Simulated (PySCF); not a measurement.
Input for PySCF:
```python
from pyscf import gto, scf, dft

mol = gto.Mole()
mol.atom = '''
    S     0.91067831   -0.45184823   -0.02081956
    S    -0.80573747    0.48637639    0.01910795
    H    -1.67905351   -0.55245053    0.02738580
'''
mol.basis = '6-31g'
mol.charge = 1
mol.spin = 2
mol.verbose = 4
mol.build()

mf = dft.UKS(mol)
mf.xc = 'camb3lyp'
mf.kernel()
```

Q: What does this run give for the Mulliken (on the basis functions themselves) charges in atom order, number of basis functions?

A: 
```json
{
 "Mulliken (on the basis functions themselves) charges in atom order": "S1 0.52, S2 0.27, H3 0.21",
 "number_of_basis_functions": "28"
}
```

These values belong to the state on which the SCF converged, which isn't shown to be the lowest.
